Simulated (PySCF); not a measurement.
F3Sb (SMILES [F][Sb]([F])[F]), singlet, at a GFN2-xTB geometry (core potentials on Sb).

The PySCF input:
```python
from pyscf import gto, scf, dft

mol = gto.M(
    atom='''
Sb    0.001796   -0.002684    0.402632
F    -1.261065   -0.927082   -0.761131
F    -0.181799    1.560283   -0.749366
F     1.432688   -0.617995   -0.771085
''',
    basis='def2-svp',
    ecp={'Sb': 'def2-svp'},
    charge=0,
    spin=0,
    verbose=4,
)

mf = dft.RKS(mol)
mf.xc = 'pbe'
mf = mf.density_fit(auxbasis='def2-universal-jkfit')
mf.kernel()
```

What does this run give for the total energy, HOMO-LUMO gap?


total energy: -539.3315 Eh
HOMO-LUMO gap: 5.50 eV
